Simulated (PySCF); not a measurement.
Isomers of C2H12Ge2Si, from PBE0-D3(BJ)/def2-SVP geometry optimisation, gas phase (PySCF 2.14.0). One conformer each, no zero-point energy, no frequencies.

Task: Which is lowest in electronic energy at this level?
A. `[CH3:1][CH2:2][SiH2:3][GeH2:4][GeH3:5]` with C1–C2–Si3–Ge4 60°, C2–Si3–Ge4–Ge5 41°: A = 1834, B = 874.0, C = 681.9 MHz, dipole 0.95 D
B. Si(GeH3)2Me2 (`C[Si](C)([GeH3])[GeH3]`): A = 1804, B = 748.4, C = 645.6 MHz, dipole 1.43 D
C. `[CH3:1][CH2:2][GeH2:3][GeH2:4][SiH3:5]` with C1–C2–Ge3–Ge4 57°, C2–Ge3–Ge4–Si5 43°: A = 1957, B = 937.9, C = 756.8 MHz, dipole 0.90 D

Result: B. That is Si(GeH3)2Me2 (`[GeH3][Si](C)([GeH3])C`), 7.0 kcal/mol below the next.

```csv
SMILES,mapped SMILES,E (Eh),relative (kcal/mol),relative (kJ/mol),dipole (D)
C[Si](C)([GeH3])[GeH3],–,-4525.54509,0.0,0.0,1.43
CC[SiH2][GeH2][GeH3],[CH3:1][CH2:2][SiH2:3][GeH2:4][GeH3:5],-4525.53398,7.0,29.2,0.95
C[CH2][GeH2][GeH2][SiH3],[CH3:1][CH2:2][GeH2:3][GeH2:4][SiH3:5],-4525.52939,9.8,41.2,0.90
```

Run times: 3 timed runs behind this (PBE0-D3(BJ)/def2-SVP geometry optimisation; inputs of 17 atoms) needed 86 s to 2.4 min of wall time each, on one thread of Arm Neoverse V1 or Intel Xeon 6975P-C (where recorded). Some hosts were shared with other jobs, which can slow a run.
